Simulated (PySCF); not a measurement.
**[Cu(NCH)4]2+: angle to the S4 axis as a parameter**

[Cu(NCH)4]2+: Cu(II) (d9), charge +2. The structure is a model geometry with rigid ligands and bond lengths from ionic radii, not a minimum; coordination tetrahedral, point group Td, metal–donor distances 2.03 Å.

```
13

Cu    0.0000    0.0000    0.0000
N     1.1720    1.1720    1.1720
C     1.8360    1.8360    1.8360
H     2.4595    2.4595    2.4595
N    -1.1720   -1.1720    1.1720
C    -1.8360   -1.8360    1.8360
H    -2.4595   -2.4595    2.4595
N    -1.1720    1.1720   -1.1720
C    -1.8360    1.8360   -1.8360
H    -2.4595    2.4595   -2.4595
N     1.1720   -1.1720   -1.1720
C     1.8360   -1.8360   -1.8360
H     2.4595   -2.4595   -2.4595
```

Method (PySCF 2.14, density fitting): CASSCF(9,5) with orbitals averaged over all microstates of the shell, strongly contracted NEVPT2 on the averaged canonical orbitals; basis x2c-TZVPall on the metal, x2c-SVPall elsewhere; spin-free X2C; gas phase; spin-orbit coupling by state interaction with the mean-field operator over all roots.

The angle between each bond and z is 54.7° in a regular tetrahedron, less in an elongated one and 90° in a plane.

```csv
angle to the S4 axis,group,ground,next state (NEVPT2) / cm⁻¹,orbital energies above the lowest (NEVPT2 fit) / cm⁻¹,μeff(300 K) / μB
45.0°,D2d,2E (from 2T2),2B2 (from 2T2) 3680,0 1211 2078 5758 5758,2.43
50.0°,D2d,2E (from 2T2),2B2 (from 2T2) 1968,0 543 3023 4992 4992,2.45
54.7°,Td,?,?,?,?
60.0°,D2d,2B2 (from 2T2),2E (from 2T2) 2538,0 489 3459 3459 5997,2.32
65.0°,D2d,2B2 (from 2T2),2E (from 2T2) 5187,0 861 2658 2658 7844,2.17
72.0°,D2d,2B2,2E 8972,0 1270 1423 1423 10395,2.06
80.0°,D2d,2B2,2B1 11242,0 216 216 1598 12840,1.99
90.0°,D4h,2B1g,2B2g 12388,0 0 413 2172 14560,1.97
```

(1) Fill in the row at 54.7°.

At 45.0°, 50.0°, 54.7° the ground state is orbitally degenerate, so the regular structure would distort there (Jahn–Teller).

NEVPT2 lifts 2E from 2978 to 4106 cm⁻¹; on the d shell alone such lifts tend to overshoot.

Results:

(1) ground: 2T2; next state (NEVPT2) / cm⁻¹: 2E 4106; orbital energies above the lowest (NEVPT2 fit) / cm⁻¹: 0 0 4106 4106 4106; μeff(300 K) / μB: 2.48.

Timing: 8 timed runs behind this (inputs of 13 atoms) took 12 to 14 s of wall time each (median 13 s), on one thread of Arm Neoverse V1. The hosts were shared with other jobs, which can slow a run.
